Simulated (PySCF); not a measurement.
**Radial density of Po²⁺ (polonium, charge +2)**

r2SCANh, [Xe] 4f14 5d10 6s2 6p2, high-spin 3P determinant. Computed with PySCF 2.14 in x2c-TZVPPall, with scalar relativity by spin-free X2C-1e.

```tsv
r (bohr)	4πr²ρ (e/bohr)	4πr²(ρα − ρβ)
0.0126	116.8	0.0070
0.0212	104.3	0.0199
0.0356	144.0	0.0260
0.0598	148.9	-0.0021
0.101	132.3	0.0276
0.169	128.8	0.0108
0.285	94.52	0.0813
0.479	65.67	0.0044
0.806	27.95	0.1802
1.36	11.14	0.1870
2.28	2.763	1.1311
3.83	0.2554	0.2077
6.45	0.003359	0.0033
```

Densities and radii are taken from the X2C orbitals without a picture-change correction, which distorts them close to the nucleus.

Spin-orbit coupling is strong in this species (close to jj coupling), so the high-spin LS determinant is a model state, not a physical level.

**Question.** Where is the radial spin density 4πr²(ρα − ρβ) most negative, and why is it negative at all?

**Answer.** Around r = 0.0598 bohr, down to -0.0021 e/bohr: exchange with the open shell polarises the paired shells in an unrestricted calculation.

Timing: the PySCF run behind this took 8.4 s on one thread of Arm Neoverse V1. The host was shared with other jobs, which can slow a run. Work shared with other runs, such as the integrals, isn't counted.
